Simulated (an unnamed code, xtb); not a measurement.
Two isomers of C3H9AlF3N

Structure a: `C[CH2][Al@H-]([NH3+])[C](F)(F)F`, a singlet. Structure b: `C[C@H]([AlH2-][NH3+])C(F)(F)F`, a singlet. Both are isolated molecules in the gas phase, relaxed with r2SCAN-D4/def2-SVP; the shapes shown needn't be the lowest conformers.

a (Å):

| atom | x (Å) | y (Å) | z (Å) |
| --- | --- | --- | --- |
| C | 1.8903 | -0.0621 | 0.2746 |
| C | 0.6140 | 0.7603 | 0.5107 |
| C | -0.0632 | 0.9875 | -2.7881 |
| Al | -0.7536 | 0.6274 | -0.9065 |
| F | 1.0834 | 0.2346 | -3.0047 |
| F | 0.2463 | 2.2363 | -3.1878 |
| F | -0.9497 | 0.5006 | -3.7289 |
| N | -0.8061 | -1.3622 | -1.4157 |
| H | 2.6522 | 0.0928 | 1.0586 |
| H | 1.6847 | -1.1491 | 0.2605 |
| H | 2.3637 | 0.1831 | -0.6908 |
| H | 0.1707 | 0.4966 | 1.4909 |
| H | 0.8848 | 1.8295 | 0.6165 |
| H | -2.2903 | 0.9990 | -0.6774 |
| H | -1.3836 | -1.4661 | -2.2555 |
| H | 0.1410 | -1.6496 | -1.6820 |
| H | -1.1503 | -2.0202 | -0.7134 |

b (Å):

```xyz
17

C     0.3853    0.8782    1.2599
C    -0.1026    0.0419    0.0704
C     0.8795   -1.0410   -0.2439
Al   -1.9504   -0.7623    0.2468
F     1.1370   -1.8261    0.8259
F     0.4188   -1.8559   -1.2281
F     2.0848   -0.5854   -0.6684
N    -2.8231    0.6498    1.4829
H     0.3665    0.3006    2.2000
H    -0.2350    1.7795    1.4001
H     1.4218    1.2322    1.1205
H    -0.1195    0.6755   -0.8369
H    -2.9052   -0.6157   -1.0309
H    -2.0984   -2.0349    1.2071
H    -2.8771    1.5819    1.0645
H    -2.3174    0.7448    2.3676
H    -3.7802    0.3723    1.7149
```

Which of the two would you expect CCSD(T)/def2-SVP + ΔMP2/def2-TZVPP electronic energies to favour?

Too close to call at this level: CCSD(T)/def2-SVP + ΔMP2/def2-TZVPP gives E(b) − E(a) = +0.36 kcal/mol.

The same difference at several levels:

```
                             level            geometry  E(b) − E(a) (kcal/mol)  departure from the last row (kcal/mol)  job, with rough time for the two
                r2SCAN-D4/def2-SVP  r2SCAN-D4/def2-SVP                     −2.03                                   −2.39             optimisation, 1.8 min
                       HF/def2-SVP  r2SCAN-D4/def2-SVP                     −3.29                                   −3.65           part of the CCSD(T) run
                      MP2/def2-SVP  r2SCAN-D4/def2-SVP                     −3.68                                   −4.04           part of the CCSD(T) run
                  CCSD(T)/def2-SVP  r2SCAN-D4/def2-SVP                     −3.39                                   −3.75                      single point
CCSD(T)/def2-SVP + ΔMP2/def2-TZVPP  r2SCAN-D4/def2-SVP                     +0.36                                                       single point, 3 min
```

As drawn, b has 1 C–C, 1 Al–H in place of 1 C–Al, 1 C–H.

The largest departure from CCSD(T)/def2-SVP + ΔMP2/def2-TZVPP is that of MP2/def2-SVP, 4.04 kcal/mol. Levels run at GFN2-xTB geometries aren't shown. The last row adds to CCSD(T) the change of the MP2 difference between the two basis sets, here +3.75 kcal/mol, a large step that makes the value less sure.

With thermal terms from frequencies at re-optimised GFN2-xTB minima (ideal gas, soft modes damped towards free rotors, one conformer each, 298.15 K, 1 atm): on the last row, ΔE + ΔZPE = −0.59, ΔH = −1.22, ΔG = +0.61 kcal/mol.

The correlated steps freeze 12 core orbitals. Run with the unnamed code, xtb 6.7.1; the last row on 4 threads of Arm Neoverse V1 on a shared host.
